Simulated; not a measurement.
Neutral meitnerium, configuration [Rn] 5f14 6d7 7s2 (a chosen configuration; the ground configuration is not known). Calculated with a radial shooting solver on a logarithmic mesh with Libxc functionals: scalar-relativistic Kohn-Sham, r2SCAN, spin-polarised, spherical densities, finite nucleus; open shells are filled with parallel spins first (spin-orbit coupling, left out, can overturn this in heavy ions); meta-GGA in the generalised Kohn-Sham scheme; Fermi nuclear charge, rms radius 6.02 fm (estimated from 0.836 A^(1/3) + 0.57 fm).

Normalised radial functions P(r) = r R(r), r in bohr:

r           5f up  5f down    6d up
0.001622   0.0000   0.0000   0.0001
0.0026     0.0000   0.0000   0.0003
0.004135   0.0000   0.0000   0.0008
0.00663    0.0001   0.0001   0.0028
0.01063    0.0006   0.0006   0.0088
0.01704    0.0031   0.0031   0.0262
0.02732    0.0146   0.0147   0.0681
0.04345    0.0597   0.0598   0.1397
0.06965    0.2028   0.2033   0.1881
0.1117     0.4967   0.4980   0.0566
0.179      0.7094   0.7112  -0.2235
0.287      0.2101   0.2105  -0.0972
0.4601    -0.8956  -0.8980   0.3631
0.7318    -1.2270  -1.2300   0.0450
1.173     -0.6423  -0.6393  -0.6731
1.881     -0.1542  -0.1485  -0.7414
3.016     -0.0153  -0.0141  -0.3774
4.835     -0.0004  -0.0004  -0.0983
7.689     0.0000  0.0000  -0.0111

5f up: eigenvalue -50.933 eV, 1 radial node at r = 0.316 bohr, <r> = 0.776 bohr, 90 % of the charge inside 1.18 bohr. 5f down: eigenvalue -50.580 eV, 1 radial node at r = 0.316 bohr, <r> = 0.773 bohr, 90 % of the charge inside 1.18 bohr. 6d up: eigenvalue -6.989 eV, 3 radial nodes at r = 0.123, 0.315, 0.752 bohr, <r> = 1.95 bohr, 90 % of the charge inside 3.00 bohr.

Timing: the run behind this took 0.42 s (wall time) on one thread (processor not recorded).
